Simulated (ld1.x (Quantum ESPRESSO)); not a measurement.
# Pseudopotential generation for Tm: PAW, PBE, scalar-relativistic.

ld1.x (Quantum ESPRESSO) 7.5 input, shortened:

```
&input
   title='Tm', zed=69., rel=1, dft='PBE', iswitch=3,
   config='[Xe] 4f12 5d1 6s1 6p0'
 /
 &inputp
   pseudotype=3, lpaw=.true., tm=.true., lloc=-1, rcloc=2.00,
   nlcc=.true., new_core_ps=.true.,
   which_augfun='BESSEL', rmatch_augfun=1.90
 /
6
5S  1  0   2.00   0.00  1.65  2.20  0.0
6S  2  0   1.00   0.00  1.65  2.20  0.0
5P  2  1   6.00   0.00  2.25  2.80  0.0
6P  3  1   0.00   0.00  2.25  2.80  0.0
5D  3  2   1.00   0.00  2.90  3.30  0.0
5D  3  2   0.00   0.05  2.90  3.30  0.0
 &test
   configts(1)='5s2 5p6 5d1 6s1 6p0'
 /
```

All-electron outer shells of the reference configuration (PBE, scalar-relativistic, ld1.x):

| shell | level (eV) | outermost node (bohr) | outermost maximum (bohr) |
| --- | --- | --- | --- |
| 5s | -64.28 | 0.59 | 1.08 |
| 5p | -37.00 | 0.63 | 1.24 |
| 4f | -16.18 | – | 0.49 |
| 6s | -9.93 | 1.46 | 2.98 |
| 5d | -8.04 | 0.71 | 1.83 |
| 6p | -5.94 | 1.76 | 3.87 |

Question: Does the generator finish with these settings?

Answer: Yes, a potential is produced and its reference levels are reproduced.

Question: Is the overlap operator S = 1 + Σ q|β⟩⟨β| positive definite (Bessel basis up to 400 Ry)?

Answer: No: its lowest eigenvalue is -1.659, in the d channel, so the generalised eigenproblem breaks down once the basis is large enough.

Test run stopped at test 1 of 7 (negative rho).

The ghost test of this file was not conclusive. Its overlap operator is not positive definite in a basis up to 400 Ry (lowest eigenvalue p -0.77, d -1.66), so the file is unfit for use: the generalised eigenproblem breaks down once the basis is large enough, and its test numbers describe a broken file.

The calculation behind this took 2.3 s of wall time on one thread (processor not recorded).
